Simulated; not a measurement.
Values are calculated unless marked as measured or tabulated.
All-electron atom: Hs I in [Rn] 5f14 6d6 7s2.

Code: a radial shooting solver on a logarithmic mesh with Libxc functionals. Model: Dirac Kohn-Sham, BLYP, spin-unpolarised, spherical densities, finite nucleus; open shells fill j = l - 1/2 first; Fermi nuclear charge, rms radius 5.97 fm (estimated from 0.836 A^(1/3) + 0.57 fm).

Energy parts (eV):
| part | energy |
|---|---|
| total | -1166361.93 |
| kinetic | 1601387.61 |
| electron-nucleus | -3171378.99 |
| Hartree | 421438.23 |
| exchange-correlation | -17808.78 |

Orbitals (lengths in bohr, moments of r in powers of bohr; r(max) is where P^2 peaks):
orbital	occ.	eigenvalue (eV)	r(max)	<1/r>
1s1/2	2	-173484.4	0.005810	169.8
2s1/2	2	-34624.16	0.03715	44.91
2p1/2	2	-33676.76	0.02481	45.30
2p3/2	4	-24842.96	0.03611	27.52
3s1/2	2	-9172.696	0.1064	15.89
3p1/2	2	-8714.370	0.09709	15.89
3p3/2	4	-6596.755	0.1191	11.16
3d3/2	4	-5876.926	0.09030	11.06
3d5/2	6	-5498.564	0.09579	10.30
4s1/2	2	-2557.463	0.2355	6.784
4p1/2	2	-2336.187	0.2299	6.699
4p3/2	4	-1742.012	0.2706	5.086
4d3/2	4	-1395.998	0.2566	4.917
4d5/2	6	-1296.379	0.2674	4.647
4f5/2	6	-841.1748	0.2198	4.427
4f7/2	8	-812.3336	0.2244	4.326
5s1/2	2	-632.4147	0.4721	3.120
5p1/2	2	-535.8237	0.4778	3.015
5p3/2	4	-371.0105	0.5557	2.388
5d3/2	4	-230.0591	0.5784	2.178
5d5/2	6	-206.2780	0.6013	2.066
5f5/2	6	-43.8586	0.6645	1.648
5f7/2	8	-39.3717	0.6782	1.603
6s1/2	2	-102.9246	0.9562	1.345
6p1/2	2	-70.4896	1.014	1.228
6p3/2	4	-40.1356	1.218	0.9540
6d3/2	4	-5.8953	1.547	0.6512
6d5/2	2	-4.0274	1.656	0.5906
7s1/2	2	-7.4161	2.369	0.4523

The highest occupied level is 6d5/2 at -4.027 eV. The density falls to 0.001 e/bohr^3 at r = 4.65 bohr. Summed over all electrons, <r^2> = 83.70 bohr^2, which gives a Langevin (diamagnetic) susceptibility term of -66.3 x 10^-6 cm^3/mol. The electron density at the nucleus is 2.461e+07 e/bohr^3. For comparison, the ionisation energy in NIST's Atomic Spectra Database is 7.6 eV (semi-empirical). In exact Kohn-Sham theory the highest level is minus the ionisation energy, but local and semilocal functionals leave it too shallow, through self-interaction and a potential that decays too fast; potentials with the right tail come closer.

Beside tabulated values, note that spin-unpolarised runs miss the spin-polarisation part of the exchange energy of open shells.

The run behind this took 0.28 s on one thread (processor not recorded).
